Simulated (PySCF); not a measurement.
# What settings do to a single point of Hg2S2

The sound run of Hg2S2 (singlet) uses PySCF 2.14.0, RKS PBE0, Hg def2-SVP with ECP60, S def2-SVP; non-relativistic Hamiltonian with scalar-relativistic core potentials where named; density fitting; no spin-orbit coupling, grid (50, 194), threshold 1e-8 Eh and 55 cycles, at the relaxed geometry:

```xyz
4

Hg    0.0000    0.0000    2.3804
Hg    0.0000    0.0000   -2.3804
S     1.1497    0.0000    0.0000
S    -1.1497    0.0000    0.0000
```

There Hg1 has a Mulliken charge of 0.27 e and the dipole about the centre of mass is 0.00 D. Each run below changes one thing and starts from free metal ions and neutral atoms unless it says otherwise; with 55 cycles, smearing, a level shift and second-order steps follow where DIIS fails, and their cycles count. Energy shifts count from the sound run.

```
                                                       change    outcome  cycles  energy shift (eV)  largest force component (eV/Å)  charge on Hg1 (e)  dipole about the centre of mass (D)
                                       all coordinates × 0.94  converged      11               0.38                            2.35               0.29                                 0.00
                                                grid (30, 86)  converged      12             0.0272                            0.13               0.27                                 0.00
                                              threshold 1e-05  converged      10             0.0000                            0.00               0.27                                 0.00
start from a density of up to 30 smeared cycles (not counted)  converged       8             0.0000                            0.00               0.27                                 0.00
                         spin (2S) set to 12, limit 89 cycles  converged      12              31.61                            6.95              -0.77                                 0.00
```

**Question.** How does the run with this change end: cycle limit 5?

**Answer.** outcome not converged, cycles 5.

Unsound on purpose, so not properties of the compound: spin (2S) set to 12, limit 89 cycles.

Forces carry noise of the integration grid, about 0.01 to 0.03 eV/Å.

On relaxing from the template, bonds within or between ligands changed, so the formula names the start rather than the bonding at the end. The gap of the closed shell is small, and it wasn't tested for a lower spin-broken solution at this geometry.

Run times: 8 timed runs behind this (inputs of 4 atoms; 1 unconverged or failed) lasted 0.9 to 33 s of wall time each (median 3.3 s), on 2 threads of Arm Neoverse V2. The hosts were shared with other jobs.
